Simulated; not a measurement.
Start from `C[SiH](O)[GeH2][OH]` and change one atom or group to get `C[SiH](O)CF`.

PBE0-D4/def2-TZVP geometries, multiplicity 1. Each molecule was computed in one conformer, which needn't be the lowest.

Scalar relativity is left out up to krypton.

```csv
property,`C[SiH](O)[GeH2][OH]`
HOMO–LUMO gap (ωB97M-V/def2-TZVPP) / eV,10.71
HOMO energy (B3LYP/def2-TZVPP) / eV,-7.17
HOMO energy (ωB97M-V/def2-TZVPP) / eV,-9.47
LUMO energy (PBE/def2-TZVPP) / eV,-1.30
HOMO energy (PBE0/def2-TZVPP) / eV,-7.37
HOMO–LUMO gap (B3LYP/def2-TZVPP) / eV,6.47
```

Question: What does the change do to each property? (An estimate is asked.)

Answer: the program gave:
| property | `C[SiH](O)CF` | shift |
| --- | --- | --- |
| HOMO–LUMO gap (ωB97M-V/def2-TZVPP) / eV | 12.50 | 1.79 |
| HOMO energy (B3LYP/def2-TZVPP) / eV | -7.94 | -0.77 |
| HOMO energy (ωB97M-V/def2-TZVPP) / eV | -10.45 | -0.98 |
| LUMO energy (PBE/def2-TZVPP) / eV | -0.49 | 0.81 |
| HOMO energy (PBE0/def2-TZVPP) / eV | -8.14 | -0.77 |
| HOMO–LUMO gap (B3LYP/def2-TZVPP) / eV | 8.07 | 1.60 |

With PBE0 the HOMO falls by 0.77 eV and the LUMO rises by 0.91 eV, so the gap widens by about 1.68 eV. PBE moves the HOMO by -0.55 eV and ωB97M-V by -0.98 eV.

B3LYP here is the variant with VWN-RPA as its local correlation; programs differ in this.

Positive LUMOs are unbound, so they and the gaps depend on the basis.

Wall times of runs on species here (12 to 13 atoms): PBE0-D4/def2-TZVPP single point (2 runs), 3.4 to 9 s each on 2 to 4 threads, plus one NVIDIA H100 GPU for one of the runs; PBE0-D4/def2-TZVP vibrational analysis, 2.9 min on 4 threads. They ran on AMD EPYC 7R13 or Intel Xeon Platinum 8259CL. The hosts and some GPUs were shared, and the program was a development build.
